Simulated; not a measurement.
[Cu(SeMe)2]- (C₂H₆CuSe₂⁻), relaxed as a triplet with UKS B3LYP-D4/def2-SVPD, starting from the B3LYP-D4/def2-SVPD geometry of the charge -1 singlet. Force threshold 0.02 eV/Å.

The highest occupied level of the charge -1 triplet lies above zero (up to 0.48 eV). It is a level of α spin, whose loss leaves a doublet; that state wasn't run at this geometry and level. The electron is either unbound and held by the finite basis, or the level is raised by self-interaction error. The relaxation made no stability test and no search for a lower SCF solution. At B3LYP-D4/def2-SVPD a singlet of charge -1 lies 2.59 eV below the triplet, each at its own geometry.

Start:

```xyz
11

Cu    0.903    0.472   -0.520
Se    0.820   -1.187   -2.135
C     0.610   -2.772   -0.946
H     1.500   -2.906   -0.319
H     0.474   -3.667   -1.571
H    -0.267   -2.655   -0.297
Se    0.960    2.116    1.112
C    -0.977    2.580    1.158
H    -1.295    3.010    0.199
H    -1.145    3.319    1.954
H    -1.584    1.689    1.365
```

(1) Estimate the energy that the relaxation releases and the steps that it takes.

(2) Does the start keep its bonding?

(3) Predict the relaxed structure.

## Answers

(1) 0.96 eV, in 31 steps; 11 min on 4 threads of Arm Neoverse N1 on a shared host. The force fell under the threshold at step 22, but the optimiser went on and released 0.002 eV more. No frequencies were taken in this run, so the end may be a saddle point.

(2) By distances, no bond broke or formed. The bond that changes most is Cu1–Se7, from 2.32 to 2.42 Å (atoms count from 1).

(3) 
Cartesian coordinates in Å:
```
Cu -0.207 0.858 -1.624
Se 0.882 -1.202 -2.260
C 0.778 -2.445 -0.721
H 1.397 -2.070 0.105
H 1.155 -3.427 -1.041
H -0.260 -2.543 -0.380
Se -0.177 0.502 0.774
C -0.809 2.324 1.226
H -0.497 3.019 0.433
H -0.359 2.638 2.180
H -1.904 2.346 1.307
```
Bond lengths: 2 × Cu–Se 2.42 Å; 2 × C–Se 1.98 Å; 6 × C–H 1.10 Å.
